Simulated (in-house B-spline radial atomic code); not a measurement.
Stripping actinium of all its electrons. The total binding energy is the sum of the 89 successive ionisation energies. Configuration: [Rn] (6d3/2)1 7s2. All numbers are computed (Dirac-Hartree-Fock, average of the jj configuration; Fermi nucleus of rms radius 5.66974 fm) with a B-spline radial code for spherical atoms, not measured.

Dirac-Coulomb total energy: -25762.2560 hartree. First-order corrections (hartree): Breit 32.45, self-energy 29.4, vacuum polarisation -6.621, recoil 0.036.

**Question.** What total binding energy follows, and how does it compare with the sum of NIST's ionisation energies?

**Answer.** 699523 eV from the corrected total, against 699585 ± 640 eV from NIST's table (measured, semi-empirical and theoretical entries, uncertainties added in quadrature). The difference, +62 eV, is within about twice the table's uncertainty, so it can't show the correlation energy.

**Question.** What share of the binding belongs to the last two electrons?

**Answer.** 35 % by NIST's values (242008.8 eV).

Timing: the run behind this took 1.6 s of wall time on one thread (processor not recorded).
